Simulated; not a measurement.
`CN[SiH2]BN` → `BN(C)[SiH2]N`  (isomerisation)

Calculated with an electronic-structure code (gas phase, PBE0-D4/def2-TZVP geometries, no zero-point term in ΔE). CCSD(T)/CBS adds triple-zeta CCSD(T) − MP2 to the extrapolated MP2 energy (def2 sets, frozen cores). Functionals use def2-TZVPP. B3LYP here is the variant with VWN-RPA as its local correlation; programs differ in this. Each species was taken in one conformer, which may not be the lowest.

`CN[SiH2]BN`:

Cartesian coordinates in Å:
```
C -2.295 -0.194 0.085
N -0.873 -0.130 0.362
Si 0.319 -0.635 -0.799
B 2.092 0.108 -0.190
N 2.044 1.134 0.740
H -2.483 0.194 -0.919
H -2.857 0.432 0.785
H -2.713 -1.209 0.129
H -0.666 -0.376 1.320
H -0.117 -0.051 -2.103
H 0.356 -2.119 -1.023
H 3.166 -0.259 -0.576
H 2.858 1.599 1.109
H 1.169 1.505 1.080
```

`BN(C)[SiH2]N`:

```xyz
14

B     0.657    1.028    1.133
N    -0.135    0.555    0.090
C    -1.104    1.412   -0.583
Si   -0.074   -1.089   -0.538
N     1.037   -2.144    0.205
H     0.541    2.169    1.490
H     1.442    0.294    1.662
H    -2.119    1.011   -0.487
H    -1.085    2.410   -0.145
H    -0.880    1.499   -1.651
H     0.270   -0.979   -1.980
H    -1.440   -1.653   -0.381
H     0.862   -2.486    1.136
H     2.025   -2.026    0.049
```

```tsv
level	ΔE (kJ/mol)	difference from CCSD(T)/CBS
PBE-D4	-62.0	18.4
B3LYP-D4	-76.5	3.9
ωB97X-V	-75.2	5.2
ωB97M-V	-80.5	-0.1
B2PLYP	-79.6	0.8
PBE	-59.7	20.7
r2SCAN	-74.4	6.0
PBE0	-65.7	14.7
B3LYP	-72.8	7.6
HF/def2-TZVPP	-87.5	-7.1
MP2/def2-TZVPP	-88.2	-7.8
SCS-MP2/def2-TZVPP	-87.1	-6.7
CCSD(T)/def2-TZVPP	-80.1	0.3
HF/def2-QZVPP	-88.8	-8.4
SCS-MP2/def2-QZVPP	-87.7	-7.3
MP2/CBS(def2)	-88.5	-8.1
CCSD(T)/CBS	-80.4	0
```

Largest T1 diagnostic among the species: 0.012.

From PBE to PBE0 (25 % exact exchange), in def2-TZVPP and without D4, ΔE moves by −6.0 kJ/mol. The D4 term adds −3.7 kJ/mol with B3LYP and −1.9 kJ/mol with PBE0; it sums over pairs of atoms, weighted by their polarisabilities, and B3LYP, whose exchange is more repulsive, gets the larger term.

CCSD(T)/CBS has its own doubt, a few kJ/mol and more with outer-core shells, so smaller differences from it don't rank the levels.

Wall times of runs on species here (14 atoms): PBE-D4/def2-TZVPP single point (2 runs), 2.1 to 2.9 s each; B3LYP-D4/def2-TZVPP single point (2 runs), 3.9 to 5.5 s each; wB97X-V/def2-TZVPP single point (2 runs), 6 to 8.5 s each; wB97M-V/def2-TZVPP single point (2 runs), 8 to 12 s each; PBE0-D4/def2-TZVP relaxation (2 runs), 24 to 42 s each; CCSD(T)/def2-TZVPP single point (2 runs), 2.4 to 3.9 min each. They ran on 4 threads of Arm Neoverse V2 or Intel Xeon Platinum 8488C. The hosts were shared with other jobs. The program was a development build.
